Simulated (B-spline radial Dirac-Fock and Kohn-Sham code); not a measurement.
## Magnetic form factor of the 5f shell of Bk⁺

System: Bk⁺, configuration [Rn] 5f9 7s1.

Level of theory: relativistic Hartree-Fock (Dirac-Fock) wave functions, averaged over the configuration; a radial finite-basis atomic code. ⟨j_K⟩ is the integral of the 5f radial density with the spherical Bessel function j_K(4πsr), s = sin θ/λ.

| s (Å⁻¹) | ⟨j0⟩ | ⟨j2⟩ | ⟨j4⟩ | ⟨j6⟩ |
| --- | --- | --- | --- | --- |
| 0 | 1.0000 | 0.0000 | 0.0000 | 0.0000 |
| 0.08 | 0.9191 | 0.0316 | 0.0006 | 0.0000 |
| 0.09 | 0.8991 | 0.0391 | 0.0009 | 0.0000 |
| 0.11 | 0.8542 | 0.0557 | 0.0019 | 0.0001 |
| 0.14 | 0.7775 | 0.0828 | 0.0043 | 0.0002 |
| 0.17 | 0.6941 | 0.1102 | 0.0083 | 0.0006 |
| 0.2 | 0.6082 | 0.1361 | 0.0136 | 0.0012 |
| 0.24 | 0.4961 | 0.1656 | 0.0228 | 0.0027 |
| 0.29 | 0.3678 | 0.1920 | 0.0366 | 0.0058 |
| 0.35 | 0.2392 | 0.2073 | 0.0544 | 0.0112 |
| 0.43 | 0.1145 | 0.2038 | 0.0762 | 0.0206 |
| 0.52 | 0.0306 | 0.1779 | 0.0941 | 0.0327 |
| 0.63 | -0.0139 | 0.1324 | 0.1037 | 0.0465 |
| 0.76 | -0.0206 | 0.0794 | 0.0999 | 0.0584 |
| 0.92 | -0.0042 | 0.0317 | 0.0809 | 0.0643 |
| 1.11 | 0.0155 | 0.0033 | 0.0523 | 0.0602 |
| 1.35 | 0.0241 | -0.0041 | 0.0227 | 0.0454 |

Radial moments of the shell: ⟨r²⟩ = 1.816, ⟨r⁴⟩ = 7.516, ⟨r⁶⟩ = 66.68 in powers of bohr.

Values without a named source are computed, but for edge energies of neutral atoms, which are taken from tables.
